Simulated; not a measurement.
C₄H₁₂GaN₂, doublet, geometry from GFN2-xTB (such geometries of metal compounds can be far from the true shape) (the spin is typed, not shown lowest); HF/6-31G.

The program was given this input:
Input:
```yaml
crystal:
  periodic: [false, false, false]
  atoms:
    - {symbol: Ga, position_ang: [0.89590189, 0.10548845, 0.33440783]}
    - {symbol: N, position_ang: [-0.66200964, 1.42807987, 0.24294360]}
    - {symbol: C, position_ang: [-1.30251085, 1.68524822, -1.01851261]}
    - {symbol: C, position_ang: [-0.63519431, 2.59250373, 1.08628490]}
    - {symbol: H, position_ang: [-2.36262308, 1.92521671, -0.86159213]}
    - {symbol: H, position_ang: [-0.85284730, 2.52986840, -1.56042487]}
    - {symbol: H, position_ang: [-1.22821481, 0.78549898, -1.63018555]}
    - {symbol: H, position_ang: [-0.17610479, 3.46354824, 0.59537265]}
    - {symbol: H, position_ang: [-1.65596360, 2.87856579, 1.37245088]}
    - {symbol: H, position_ang: [-0.07148901, 2.36053732, 1.99413563]}
    - {symbol: N, position_ang: [-0.03722909, -1.51041211, -0.50394418]}
    - {symbol: C, position_ang: [-1.27166070, -1.98834543, 0.05766731]}
    - {symbol: C, position_ang: [0.76619158, -2.57707939, -1.03738836]}
    - {symbol: H, position_ang: [-1.89953451, -2.42706674, -0.72931742]}
    - {symbol: H, position_ang: [-1.11979711, -2.76213847, 0.82410793]}
    - {symbol: H, position_ang: [-1.79681195, -1.14168237, 0.50105228]}
    - {symbol: H, position_ang: [0.96338822, -3.37084913, -0.30150817]}
    - {symbol: H, position_ang: [0.26028899, -3.04290025, -1.89340582]}
    - {symbol: H, position_ang: [1.72046724, -2.16637750, -1.37863159]}
basis:
  gaussian:
    orbitals: 6-31G
    fitting: {mean_field: cc-pVTZ-JKFIT}
hamiltonian:
  xc: hf
magnetization: {spin_polarized: true, initial_magnetization: 1}
```

The log (banner, timings and long lists left out):

```
Functional definition: HF
1041 factors; integrals over basis functions are off by at most 2.5e-2 eV
mean field evaluation 1: about -59591.2945 eV, gradient 2.8e1 eV
mean field evaluation 2: about -59594.3947 eV, gradient 1.7e1 eV
mean field evaluation 4: about -59595.9164 eV, gradient 1.1e0 eV
mean field evaluation 8: about -59595.9459 eV, gradient 3.4e-5 eV
mean field evaluation 16: about -59595.8649 eV, gradient 1.0e0 eV
mean field evaluation 32: about -59595.9019 eV, gradient 4.2e-1 eV
mean field evaluation 64: about -59595.8246 eV, gradient 1.1e0 eV
mean field -59595.94593010 eV, -2190.1106173481 hartree, gradient 1.9e-5 eV, S^2 0.800562; 1 other end points of the search recorded, 0 dependent functions left out
reference -59595.94593010 eV, -2190.1106173481 hartree; 41, 40 occupied and 66, 67 virtual orbitals, 1041 factors
Total energy: -59595.94593010 eV, -2190.1106173481 hartree
```
